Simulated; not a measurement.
Ionisation ladder of nobelium, from No66+ to No87+. Each ion is in the ground configuration listed by NIST, and IE = E(next ion) - E(this ion). All-electron calculation, scalar-relativistic Kohn-Sham, BLYP, spin-polarised, spherical densities, finite nucleus; open shells are filled with parallel spins first (spin-orbit coupling, left out, can overturn this in heavy ions); Fermi nuclear charge, rms radius 5.9 fm (estimated from 0.836 A^(1/3) + 0.57 fm). Program: a radial shooting solver on a logarithmic mesh with Libxc functionals.

| species | configuration | IE, Delta-SCF (eV) | <r> HOMO (bohr) | IE, NIST (eV) | kind | error (eV) |
|---|---|---|---|---|---|---|
| No66+ | [Kr] | 4991.1 | 0.264 | 4850 | theory | +141.1 |
| No67+ | [Ar] 3d10 4s2 4p5 | 5075.5 | 0.263 | 4930 | theory | +145.5 |
| No68+ | [Ar] 3d10 4s2 4p4 | 5159.1 | 0.262 | 5030 | theory | +129.1 |
| No69+ | [Ar] 3d10 4s2 4p3 | 5266.7 | 0.261 | 5110 | theory | +156.7 |
| No70+ | [Ar] 3d10 4s2 4p2 | 5352.9 | 0.260 | 5750 | theory | -397.1 |
| No71+ | [Ar] 3d10 4s2 4p1 | 5437.9 | 0.259 | 5850 | theory | -412.1 |
| No72+ | [Ar] 3d10 4s2 | 6142.1 | 0.244 | 6110 | theory | +32.1 |
| No73+ | [Ar] 3d10 4s1 | 6242.2 | 0.243 | 6210 | theory | +32.2 |
| No74+ | [Ar] 3d10 | 9810.0 | 0.117 | 9680 | theory | +130.0 |
| No75+ | [Ar] 3d9 | 10003.6 | 0.117 | 9860 | theory | +143.6 |
| No76+ | [Ar] 3d8 | 10197.9 | 0.116 | 10060 | theory | +137.9 |
| No77+ | [Ar] 3d7 | 10392.9 | 0.116 | 10270 | theory | +122.9 |
| No78+ | [Ar] 3d6 | 10588.3 | 0.115 | 10470 | theory | +118.3 |
| No79+ | [Ar] 3d5 | 10839.4 | 0.114 | 10660 | theory | +179.4 |
| No80+ | [Ar] 3d4 | 11041.3 | 0.114 | 11200 | theory | -158.7 |
| No81+ | [Ar] 3d3 | 11243.9 | 0.113 | 11410 | theory | -166.1 |
| No82+ | [Ar] 3d2 | 11447.1 | 0.113 | 11630 | theory | -182.9 |
| No83+ | [Ar] 3d1 | 11650.6 | 0.112 | 11840 | theory | -189.4 |
| No84+ | [Ar] | 12860.0 | 0.124 | 12420 | theory | +440.0 |
| No85+ | [Ne] 3s2 3p5 | 13041.0 | 0.124 | 12600 | theory | +441.0 |
| No86+ | [Ne] 3s2 3p4 | 13219.1 | 0.123 | 12800 | theory | +419.1 |
| No87+ | [Ne] 3s2 3p3 | 13453.2 | 0.123 | 12980 | theory | +473.2 |

Reference values: NIST Atomic Spectra Database (exp. = measured, semi-emp. = semi-empirical, theory = theoretical value adopted there). The ionisation energy per charge of the ion left behind rises most, in proportion, at No74+ ([Ar] 3d10), from 84.354 to 130.80 eV. Open shells are spherical and high-spin; term and fine-structure splittings are not resolved. Spin-orbit splitting is averaged out at the scalar-relativistic level.

Timing: 23 timed runs behind this took 0.14 to 0.24 s of wall time each (median 0.18 s), on one thread (processor not recorded).
